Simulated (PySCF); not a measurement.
Order these species by their calculated properties.

Each SMILES stands for a single optimised conformer of the isolated species, non-relativistic unless stated; the electronic structure was computed with PySCF and density fitting.

The conformers computed, where there is a choice (atom-mapped SMILES and torsion angles):
- `[CH2+:1][CH:2][C:3]1([C:4]#[N:5])[CH2:6][CH2:7]1`: C1–C2–C3–C4 -1°
- `[SiH3:1][CH2:2][C:3]([SiH3:4])[Cl:5]`: Si1–C2–C3–Si4 -91°
- `[SiH3:1][CH:2][C@@H:3]([SiH3:4])[Cl:5]`: Si1–C2–C3–Si4 108°
- `[CH3:1][C:2]([CH3:3])([F:4])[CH:5]=[C:6]=[S:7]`: C1–C2–C5–C6 -63°
- `[CH2:1]1[CH2:2][CH:3]1[CH:4]1[CH2:5][SiH2:6][CH2:7]1`: C2–C3–C4–C5 88°
- `[CH3:1][CH2:2]/[C:3]([F:4])=[CH:5]/[O:6][CH3:7]`: C1–C2–C3–F4 -74°, C3–C5–O6–C7 0°
- `[CH2:1][CH+:2][n:3]1[cH:4][cH:5][cH:6][cH:7]1`: C1–C2–N3–C4 0°
- `[N:1]#[C:2]/[CH:3]=[CH:4]\[CH:5]1[CH2:6][CH2:7]1`: C3–C4–C5–C6 -146°

The conformers of `C[Si]1(C)N[SiH][SiH2]N1` [doublet state], `[CH2][Si]1(C)N[SiH2][SiH2]N1` [doublet state], `N#CC1=CCCC1` and `F[C@@H]1CO[SiH2]C1` aren't listed.

Problem. Rank by isotropic g value, highest first (unrestricted B3LYP/pcH-1, mean-field spin–orbit at GFN2-xTB geometries).
A. `[CH2][Si]1(C)N[SiH2][SiH2]N1` [radical]
B. `[SiH3][CH][C@@H]([SiH3])Cl` [radical]
C. `C[Si]1(C)N[SiH][SiH2]N1` [radical]
D. `[SiH3]C[C]([SiH3])Cl` [radical]
E. `[CH2+][CH]C1(C#N)CC1` [radical]

Solution. D (2.00631), E (2.00336), C (2.00314), B (2.00277), A (2.00256).

Problem. Rank by lowest triplet excitation (Tamm–Dancoff), highest first (TDA PBE0/def2-SVPD at GFN2-xTB geometries).
A. `C=C1CC(C#N)C1`
B. `F[C@@H]1CO[SiH2]C1`
C. `C1CC1C1C[SiH2]C1`
D. `C=C1C[C@@]1(C)C#N`
E. `N#CC1=CCCC1`
F. `CC(C)(F)C=C=S`

Solution. B (6.49 eV), C (6.19 eV), D (4.40 eV), A (4.20 eV), E (3.55 eV), F (2.00 eV).

Problem. Rank by HOMO–LUMO gap, lowest first (PBE0/def2-SVPD at GFN2-xTB geometries).
A. `N#CC1=CCCC1`
B. `C(#N)C1CC(=C)C1`
C. `CC/C(F)=C/OC`
D. `C=C1C[C@@]1(C)C#N`
E. `CC(C)(F)C=C=S`
F. `F[C@@H]1CO[SiH2]C1`
G. `C1CC1C1C[SiH2]C1`

Solution. E (4.16 eV), A (6.35 eV), C (6.92 eV), B (7.29 eV), D (7.64 eV), G (8.06 eV), F (8.22 eV).

Problem. Give the two extremes of that set in kcal/mol.

Solution. `CC(C)(F)C=C=S`: 96 kcal/mol; `F[C@@H]1CO[SiH2]C1`: 190 kcal/mol.

Problem. Rank by lowest singlet excitation, highest first (TDDFT PBE0/def2-SVPD at GFN2-xTB geometries).
A. `N#CC1=CCCC1`
B. `C1CC1C1C[SiH2]C1`
C. `S=C=CC(F)(C)C`
D. `C=C1C[C@@]1(C)C#N`
E. `CC/C(F)=C/OC`
F. `C1C(CC1=C)C#N`

Solution. B (6.83 eV), F (6.72 eV), D (6.30 eV), A (5.89 eV), E (5.69 eV), C (2.37 eV).

Problem. Give the two extremes of that set as wavelengths.

Solution. `CC(C)(F)C=C=S`: 524 nm; `C1CC1C1C[SiH2]C1`: 182 nm.

Problem. Rank by dipole moment, lowest first (PBE0/def2-SVPD at GFN2-xTB geometries).
A. `C=C1C[C@@]1(C)C#N`
B. `C1CC1C1C[SiH2]C1`
C. `CC(C)(F)C=C=S`
D. `CC/C(F)=C/OC`

Solution. B (0.33 D), D (0.65 D), C (0.89 D), A (4.26 D).

Problem. Rank by smallest rotational constant, highest first (GFN2-xTB).
A. `N#C/C=C\C1CC1`
B. `[CH2][CH+]n1cccc1` [radical]
C. `Cl[C@@H]([CH][SiH3])[SiH3]` [radical]
D. `[CH2+][CH]C1(C#N)CC1` [radical]
E. `C=C1C[C@@]1(C)C#N`
F. `[SiH3]C[C]([SiH3])Cl` [radical]
G. `C1[SiH2]CC1C1CC1`

Solution. E (1.879 GHz), D (1.735 GHz), B (1.676 GHz), A (1.326 GHz), F (1.133 GHz), G (1.060 GHz), C (0.980 GHz).

Run times: 14 timed runs behind this (inputs of 13 to 19 atoms) took 20 s to 2.7 min of wall time each (median 40 s), on one thread of various AMD EPYC, Arm Neoverse and Intel Xeon processors. The hosts were shared with other jobs, which can slow a run.
